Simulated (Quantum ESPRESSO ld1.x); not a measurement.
Species: No. Configuration: [Rn] 5f14 7s2. All-electron calculation, scalar-relativistic Kohn-Sham, LDA (Slater exchange, VWN5 correlation), spin-polarised, spherical densities, point nucleus. Program: ld1.x of Quantum ESPRESSO 7.5.

Radial electron density D(r) = 4 pi r^2 rho(r):

| r (bohr) | D(r) (e/bohr) |
|---|---|
| 0.0005774 | 20.86 |
| 0.0007952 | 30.53 |
| 0.001095 | 43.90 |
| 0.00152 | 62.14 |
| 0.002093 | 84.31 |
| 0.002883 | 109.3 |
| 0.00397 | 133.2 |
| 0.005467 | 149.8 |
| 0.007529 | 152.5 |
| 0.01045 | 141.4 |
| 0.01439 | 131.8 |
| 0.01982 | 146.7 |
| 0.0273 | 186.7 |
| 0.03759 | 206.7 |
| 0.05177 | 178.1 |
| 0.07129 | 168.1 |
| 0.09897 | 202.4 |
| 0.1363 | 167.3 |
| 0.1877 | 133.3 |
| 0.2585 | 151.9 |
| 0.3559 | 91.16 |
| 0.4902 | 55.45 |
| 0.6805 | 50.94 |
| 0.9371 | 30.45 |
| 1.29 | 16.31 |
| 1.777 | 6.902 |
| 2.447 | 2.197 |
| 3.37 | 0.8780 |
| 4.679 | 0.3645 |
| 6.443 | 0.08338 |
| 8.873 | 0.007366 |
| 12.22 | 0.0001936 |

D(r) has 5 maxima, at r = 0.00679, 0.0361, 0.103, 0.246, 0.562 bohr, and minima at 0.0145, 0.0643, 0.179, 0.502 bohr, inside which lie 1.80, 10.71, 30.31, 63.50 electrons.

The calculation behind this took 1.6 s of wall time on one thread of Intel Xeon at 2.6 GHz. The host was shared, so the time is rough.
